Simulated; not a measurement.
Reactions of `[InH3]`.

Calculated with an electronic-structure code (gas phase, PBE0-D4/def2-TZVP geometries, no zero-point term in ΔE). CBS: MP2 limit from def2 TZ/QZ plus the TZ coupled-cluster correction, frozen cores. This one scheme is used for every species, atoms too. Functionals use def2-TZVPP. Open shells (•) are unrestricted, without spin–orbit coupling. Spin–orbit coupling would lower the free atoms: strongly for In. Elements past krypton have def2 core potentials. For As, In outer-core shells are correlated without core-valence functions, so the limit isn't a true one: a few kJ/mol of doubt a bond, and 10 to 20 or more in all where bonds break to atoms. Scalar relativity is left out up to krypton. One conformer a species, not always the lowest. Close contacts that the SMILES don't draw, and that count in the energies: Cl···Al 2.53 Å in `[AlH2][CH2]C(Cl)Cl`.

| reaction | B2PLYP (eV) | CCSD/CBS(def2) (eV) | PBE0-D4 (eV) | CCSD(T)/CBS(def2) (eV) |
| --- | --- | --- | --- | --- |
| `[InH3]` + `[SiH3]`• → `[InH2]`• + SiH₄ | -0.93 | -0.89 | -0.86 | -0.88 |
| `[InH3]` + `NC([SiH3])[AsH2]` → `[AsH2][InH2]` + `NC[SiH3]` | -1.13 | -1.13 | -1.10 | -1.10 |
| `[InH3]` + H• → `[InH2]`• + H₂ | -1.51 | -1.45 | -1.40 | -1.44 |
| `[InH3]` + `[AlH2][CH2]C(Cl)Cl` → `Cl[CH](Cl)[InH2]` + `[CH3][AlH2]` | 0.00 | -0.05 | 0.12 | -0.03 |
| `[InH3]` + `COC(=N)O` → `N=C(O)[O][InH2]` + CH₄ | -1.57 | -1.63 | -1.46 | -1.65 |
| `[InH3]` → H• + `[InH2]`• | 3.19 | 3.32 | 3.13 | 3.33 |
| `[InH3]` → 3 H• + In• | 7.37 | 7.60 | 7.34 | 7.63 |

Largest T1 diagnostic: 0.018, for `[InH2]`•.

Wall times of runs on species here (2 to 12 atoms): PBE0-D4/def2-TZVPP single point (14 runs), 0.05 to 4.6 s each on 2 to 4 threads; PBE0-D4/def2-TZVP vibrational analysis (12 runs), 0.15 s to 2.9 min each on 2 to 4 threads, plus one NVIDIA H100 GPU for one of the runs. They ran on various AMD EPYC and Arm Neoverse processors (where recorded). Some hosts and some GPUs were shared with other jobs. The program was a development build.
